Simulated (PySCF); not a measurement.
Dipole response of Rf⁸⁵⁺ (rutherfordium, charge +85)

[Ar] 3d1, 2D determinant. Calculation: PySCF 2.14, in an even-tempered Gaussian basis (16 s from 32 bohr⁻², ratio 2.5; 13 p from 42 bohr⁻², ratio 2.5; 7 d from 42 bohr⁻², ratio 2.5; 4 f from 150 bohr⁻², ratio 2.7; 3 g from 220 bohr⁻², ratio 2.7); the spin-free X2C one-electron Hamiltonian (Gaussian nucleus). Coupled (time-dependent) response in atomic units; α is the mean over directions.

```csv
method,mean α (bohr³),"α xx, yy, zz",C₆ (like pair),S(−4)
UHF,0.0006205,"0.0005974, 0.0005974, 0.0006667",1.771e-05,2.416e-07
PBE0,0.0006193,"0.0005963, 0.0005963, 0.0006652",1.767e-05,2.405e-07
```

S(−4) is the Cauchy moment in α(ω) = α(0) + S(−4) ω² + …

Spin-orbit coupling is absent.

α(iu) at UHF:

```csv
u (hartree),α(iu) (bohr³)
0,0.0006205
6.00,0.0006119
12.0,0.0005878
24.0,0.0005102
36.0,0.0004233
48.0,0.0003479
60.0,0.0002890
90.0,0.0001972
120,0.0001488
180,0.0001002
300,5.858e-05
```

A single London oscillator, α(iu) = α/(1 + u²/ω²), gives C₆ = (3/4) ω α². Matching the computed C₆ needs ω = 4 × 1.771e-05 / (3 × 0.0006205²) = 61.3 hartree.

For an ion, C₆ is the dispersion term alone; charge-induced terms of lower order in 1/R come first.

The components differ because the open shell of this determinant is not spherical; for a pure term their mean is the scalar polarisability.

Spin-orbit coupling, absent here, splits the open shell strongly.
